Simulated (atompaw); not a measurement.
# Pseudopotential generation for americium: PAW (atompaw), LDA (PW92), scalar-relativistic.

The input file (atompaw 4.2.0.5):

```
Am 95
LDA-PW scalarrelativistic loggrid 2001 logderivrange -6 5 276
7 7 6 5 0 0
7 1 0
6 2 0
5 3 7
0 0 0
c
c
c
c
c
v
v
c
c
c
c
v
v
c
c
c
v
c
v
3
3.00 2.40 2.30 1.55
n
n
y
0.8
n
y
0.45
n
bloechl sinc
4 0 troulliermartins
PWSCFOUT
UPFDX 0.0125d0 UPFXMIN -7.d0 UPFZMESH 95.d0
END
```

Command:

```bash
atompaw < Am.input > Am.log
```

Resulting log (summary file):

```
Completed calculations for Am (AE)

 Exchange-correlation type: LDA, Perdew-Wang correlation

 Radial integration grid is logarithmic
 r0 =   7.3182042E-05 h =   6.9522940E-03   n =      2001 rmax =   8.0000000E+01

 Scalar relativistic calculation

 AEatom converged in  37 iterations
   nz     =  95.00
   delta  =       5.872937309446E-15

 All Electron Orbital energies:
  n  l      occupancy      energy
  1  0      2.0000000E+00 -9.2291534E+03
  2  0      2.0000000E+00 -1.7470604E+03
  3  0      2.0000000E+00 -4.4555907E+02
  4  0      2.0000000E+00 -1.1553222E+02
  5  0      2.0000000E+00 -2.5970871E+01
  6  0      2.0000000E+00 -3.7538935E+00
  7  0      2.0000000E+00 -2.9895836E-01
  2  1      6.0000000E+00 -1.4335069E+03
  3  1      6.0000000E+00 -3.5927779E+02
  4  1      6.0000000E+00 -8.7405719E+01
  5  1      6.0000000E+00 -1.7106384E+01
  6  1      6.0000000E+00 -1.6926316E+00
  7  1      0.0000000E+00 -7.3445971E-02
  3  2      1.0000000E+01 -2.8840378E+02
  4  2      1.0000000E+01 -6.0496021E+01
  5  2      1.0000000E+01 -8.1726121E+00
  6  2      0.0000000E+00 -9.9224137E-02
  4  3      1.4000000E+01 -3.2416695E+01
  5  3      7.0000000E+00 -1.9741639E-01

 Total energy
   Total                    :   -60750.98512711628427

 ---
 Completed calculations for Am (SC)

 Exchange-correlation type: LDA, Perdew-Wang correlation

 Radial integration grid is logarithmic
 r0 =   7.3182042E-05 h =   6.9522940E-03   n =      2001 rmax =   8.0000000E+01

 Scalar relativistic calculation

 SCatom converged in   4 iterations
   nz     =  95.00
   delta  =       7.164758812710E-15

 Valence Electron Orbital energies:
  n  l      occupancy      energy
   6  0      2.0000000E+00 -3.7538935E+00
   7  0      2.0000000E+00 -2.9895836E-01
   6  1      6.0000000E+00 -1.6926316E+00
   7  1      0.0000000E+00 -7.3445971E-02
   6  2      0.0000000E+00 -9.9224134E-02
   5  3      7.0000000E+00 -1.9741639E-01

 Total energy
   Total                    :   -60750.98512708124326
   Valence                  :    -1109.56090347873487

 PAW parameters:
       lmax =            3
         rc =    3.0057298732637454
        irc =         1529
   rc_shape =    2.4061812557896549
    rc_vloc =    2.3078720049470656
    rc_core =    1.5527533512048866
   Vloc: Norm-conserving Troullier-Martins with l= 4;e=   0.0000E+00
   Projector type: Bloechl + Gram-Schmidt ortho.
   Sinc^2 compensation charge shape zeroed at   2.4062E+00

 Number of basis functions     8
 No.   n  nodes  l      Energy         Cp coeff         Occ
  1    6    5    0   -0.3753894E+01 -0.8643066E+01  0.2000000E+01
  2    7    6    0   -0.2989584E+00 -0.1039534E+02  0.2000000E+01
  3    6    4    1   -0.1692632E+01 -0.7180653E+01  0.6000000E+01
  4    7    5    1   -0.7344597E-01 -0.8889165E+01  0.0000000E+00
  5    6    3    2   -0.9922413E-01 -0.5311881E+01  0.0000000E+00
  6  999    4    2    0.8000000E+00  0.7708508E+01  0.0000000E+00
  7    5    1    3   -0.1974164E+00  0.4090215E+01  0.7000000E+01
  8  999    2    3    0.4500000E+00  0.6217209E+01  0.0000000E+00

 Eigenvalues of overlap operator (in the basis of projectors):
    1        6.60258935E-03
    2        3.42150753E-02
    3        1.42498823E-01
    4        3.92805668E-01
    5        1.34522066E+00
    6        5.12663901E+00
    7        7.23706296E+00
    8        9.38143530E+00

 Orbital leakage outside PAW augmentation regions
   orb  is_core?  %out_of_sphere
   1 0    T           0.00
   2 0    T           0.00
   3 0    T           0.00
   4 0    T           0.00
   5 0    T           0.00
   6 0    F           0.31
   7 0    F          76.22
   2 1    T           0.00
   3 1    T          -0.00
   4 1    T          -0.00
   5 1    T           0.00
   6 1    F           3.58
   7 1    F          95.74
   3 2    T           0.00
   4 2    T           0.00
   5 2    T           0.00
   6 2    F          56.62
   4 3    T           0.00
   5 3    F           3.59

 Summary of PAW energies
   Total valence energy     :  -1109.56089824023206
   Smooth energy            :   -126.86381948153169
   One center               :   -982.69707875870040
   Smooth kinetic           :     94.56928240947494
   Vloc energy              :   -166.54970827968194
   Smooth exch-corr         :    -59.00764040977200
   One-center xc            :   -912.42391452181494
```

The run took about 11 s on one core of a shared server CPU.
